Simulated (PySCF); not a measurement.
How do the members of this family differ from one of them?

PySCF, PBE0/def2-SVPD, density fitting, gas phase; each molecule at its own PBE0-D3(BJ)/def2-SVP geometry, one conformer. Singlet excitations by full TDDFT with frozen cores and triplets by Tamm–Dancoff TDDFT. 

Reference: `[H][In]([CH3])[CH3]`, with HOMO energy -7.26 eV, LUMO energy -1.23 eV, lowest singlet excitation 4.63 eV, lowest triplet excitation 4.38 eV, mean polarisability 65.3 au and dipole moment 0.59 D.

Changes against it:

```json
{"molecule": "[CH3][In]([CH3])[F]", "Δ HOMO energy (eV)": "-0.56", "Δ LUMO energy (eV)": "+0.17", "Δ lowest singlet excitation (eV)": "+0.70", "Δ lowest triplet excitation (eV)": "+0.71", "Δ mean polarisability (au)": "-4.1", "Δ dipole moment (D)": "+3.21"}
{"molecule": "[CH3][In]([CH3])[I]", "Δ HOMO energy (eV)": "+0.31", "Δ LUMO energy (eV)": "-0.18", "Δ lowest singlet excitation (eV)": "-0.30", "Δ lowest triplet excitation (eV)": "-0.15", "Δ mean polarisability (au)": "+37.3", "Δ dipole moment (D)": "+3.00"}
{"molecule": "[CH3][In]([CH3])[PH2]", "Δ HOMO energy (eV)": "+0.64", "Δ LUMO energy (eV)": "+0.07", "Δ lowest singlet excitation (eV)": "-0.32", "Δ lowest triplet excitation (eV)": "-0.54", "Δ mean polarisability (au)": "+30.3", "Δ dipole moment (D)": "+0.94"}
{"molecule": "C#[C][In]([CH3])[CH3]", "Δ HOMO energy (eV)": "-0.01", "Δ LUMO energy (eV)": "-0.14", "Δ lowest singlet excitation (eV)": "-0.11", "Δ lowest triplet excitation (eV)": "-0.07", "Δ mean polarisability (au)": "+18.4", "Δ dipole moment (D)": "+0.51"}
{"molecule": "[CH3][In]([CH3])[C]#N", "Δ HOMO energy (eV)": "-0.83", "Δ LUMO energy (eV)": "-0.69", "Δ lowest singlet excitation (eV)": "+0.16", "Δ lowest triplet excitation (eV)": "+0.17", "Δ mean polarisability (au)": "+9.5", "Δ dipole moment (D)": "+4.72"}
{"molecule": "[CH3][In]([CH3])[Cl]", "Δ HOMO energy (eV)": "-0.40", "Δ LUMO energy (eV)": "-0.03", "Δ lowest singlet excitation (eV)": "+0.40", "Δ lowest triplet excitation (eV)": "+0.45", "Δ mean polarisability (au)": "+12.1", "Δ dipole moment (D)": "+3.32"}
```

Rows whose labels were lost:

| row | Δ HOMO energy (eV) | Δ LUMO energy (eV) | Δ lowest singlet excitation (eV) | Δ lowest triplet excitation (eV) | Δ mean polarisability (au) | Δ dipole moment (D) |
| --- | --- | --- | --- | --- | --- | --- |
| P | +0.63 | +0.82 | +0.45 | 0.00 | +7.9 | -0.23 |
| Q | +0.35 | -0.32 | -0.52 | -0.79 | +34.2 | +0.40 |
| R | -0.28 | +0.47 | +0.74 | +0.75 | +1.8 | +1.95 |

**Question.** Which row belongs to which of `[CH3][In]([CH3])[OH]`, `[CH3][In]([CH3])[SiH3]` and `[CH3][In]([CH3])[NH2]`?

**Answer.** P = `[CH3][In]([CH3])[NH2]`, Q = `[CH3][In]([CH3])[SiH3]` and R = `[CH3][In]([CH3])[OH]`. P and Q are told apart most clearly by the mean polarisability (+7.9 against +34.2 au); P and R are told apart most clearly by the dipole moment (-0.23 against +1.95 D); Q and R are told apart most clearly by the mean polarisability (+34.2 against +1.8 au).

**Question.** Fit a straight line for the change of the lowest singlet excitation against that of the lowest triplet excitation over the labelled rows, and test it on P, Q and R.

**Answer.** Over the 6 labelled rows the slope is 0.879 eV/eV, the intercept 0.00 eV, r = 0.96 and the standard error 0.12 eV. P: predicted 0.00, computed +0.45 eV; Q: predicted -0.69, computed -0.52 eV; R: predicted +0.66, computed +0.74 eV. The mean miss is 0.23 eV, against 0.54 eV for guessing the labelled rows' mean: the line carries over to these rows.

Timing: 10 timed runs behind this (TDDFT PBE0/def2-SVPD; inputs of 10 to 13 atoms) needed 17 s to 2 min of wall time each (median 63 s), on one thread (processor not recorded).
